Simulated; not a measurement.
One change: `N[SiH](F)Cl` becomes `N[SiH](F)[O][SbH2]`.

PBE0-D4/def2-TZVP geometries, multiplicity 1. Each molecule was computed in one conformer, which needn't be the lowest.

Elements past krypton have def2 core potentials.

```json
{"property": "HOMO–LUMO gap (ωB97M-V/def2-TZVPP) / eV", "`N[SiH](F)Cl`": "12.85"}
{"property": "zero-point energy (PBE0-D4/def2-TZVP) / kJ/mol", "`N[SiH](F)Cl`": "104.0"}
{"property": "HOMO energy (PBE/def2-TZVPP) / eV", "`N[SiH](F)Cl`": "-6.82"}
{"property": "HOMO–LUMO gap (PBE/def2-TZVPP) / eV", "`N[SiH](F)Cl`": "6.65"}
{"property": "size of the dipole moment (B3LYP/def2-TZVPP) / D", "`N[SiH](F)Cl`": "2.45"}
{"property": "size of the dipole moment (ωB97M-V/def2-TZVPP) / D", "`N[SiH](F)Cl`": "2.45"}
```

Problem. Give the same properties after the change, and the shifts. (Estimate.)

Solution. The program gave:
| property | `N[SiH](F)[O][SbH2]` | shift |
| --- | --- | --- |
| HOMO–LUMO gap (ωB97M-V/def2-TZVPP) / eV | 10.10 | -2.75 |
| zero-point energy (PBE0-D4/def2-TZVP) / kJ/mol | 148.7 | 44.7 |
| HOMO energy (PBE/def2-TZVPP) / eV | -6.31 | 0.51 |
| HOMO–LUMO gap (PBE/def2-TZVPP) / eV | 4.30 | -2.35 |
| size of the dipole moment (B3LYP/def2-TZVPP) / D | 2.53 | 0.08 |
| size of the dipole moment (ωB97M-V/def2-TZVPP) / D | 2.58 | 0.13 |

With PBE0 the HOMO rises by 0.89 eV and the LUMO falls by 1.87 eV, so the gap narrows by about 2.76 eV. PBE moves the HOMO by 0.51 eV and ωB97M-V by 1.15 eV. The zero-point energy changes by 44.7 kJ/mol with +9 modes. Dipoles are sizes alone; their direction can turn.

B3LYP here is the variant with VWN-RPA as its local correlation; programs differ in this.

Wall times of runs on species here (7 to 10 atoms): PBE0-D4/def2-TZVPP single point (2 runs), 3.9 to 4.6 s each; B97M-V/def2-TZVPP single point (2 runs), 11 to 13 s each; wB97M-V/def2-TZVPP single point (2 runs), 14 to 18 s each; PBE0-D4/def2-TZVP relaxation (2 runs), 73 to 86 s each; PBE0-D4/def2-TZVP vibrational analysis (2 runs), 2.3 to 3.2 min each. They ran on 2 to 4 threads of Arm Neoverse V1 (where recorded). Some hosts were shared, so the times are rough. The program was a development build.
